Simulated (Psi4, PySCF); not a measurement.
C4H10B, charge +1, singlet, at a GFN2-xTB geometry (a state made from the parent by changing its charge), atoms displaced at random by about 0.03 Å a coordinate. Base run: B3LYP/STO-3G, gradient in PySCF.

The PySCF input:
```python
from pyscf import gto, scf, dft

mol = gto.Mole()
mol.atom = '''
    C     2.570620   -0.161752    0.315989
    C     1.316787    0.089643   -0.597182
    B     0.003559    0.054294   -0.075694
    C    -1.389604   -0.019785    0.588223
    C    -2.511453   -0.024123   -0.317754
    H     2.518971   -1.032913    0.856456
    H     3.503167    0.037051   -0.260136
    H     2.594928    0.708259    1.133416
    H     1.494455    1.044033   -1.140264
    H     1.433698   -0.698195   -1.418840
    H    -1.514693    0.914919    1.329070
    H    -1.410001   -0.874932    1.261949
    H    -3.506856   -0.133718    0.194151
    H    -2.525000   -0.892790   -1.004958
    H    -2.575262    0.785332   -0.991342
'''
mol.basis = 'sto-3g'
mol.charge = 1
mol.spin = 0
mol.verbose = 4
mol.build()

mf = dft.RKS(mol)
mf.xc = 'b3lyp'
mf.kernel()
g = mf.nuc_grad_method()
grad = g.kernel()
```

Programs used: Psi4, PySCF; a row that names a program was run with it.

The coordinate followed is y of atom 12.

Variants of this job, named by their change:

| change | dE/dx (Eh/bohr) | net force (Eh/bohr) |
|---|---|---|
| base | 0.018100 | 0.000024 |
| finite difference step (bohr) = 0.2; conv_tol = 1e-11 | 0.021066 | - |
| grid_response = on | 0.018097 | 0.000000 |
| finite difference step (bohr) = 1e-4; conv_tol = 1e-11 | 0.018097 | - |
| grids.level = 5; grid_response = on | 0.018099 | 0.000000 |
| grids.level = 0; grid_response = on | 0.019321 | 0.000000 |
| grids.level = 1; grid_response = off | 0.018093 | 0.000229 |
| conv_tol = 1e-4 | 0.018115 | 0.000024 |
| grids.level = 0; grid_response = off | 0.018623 | 0.001059 |
| grids.level = 5; grid_response = off | 0.018099 | 0.000000 |
| finite difference step (bohr) = 1e-5; conv_tol = 1e-11 | 0.018097 | - |
| code = psi4 | 0.018101 | 0.000030 |

The net force is zero for an exact gradient.
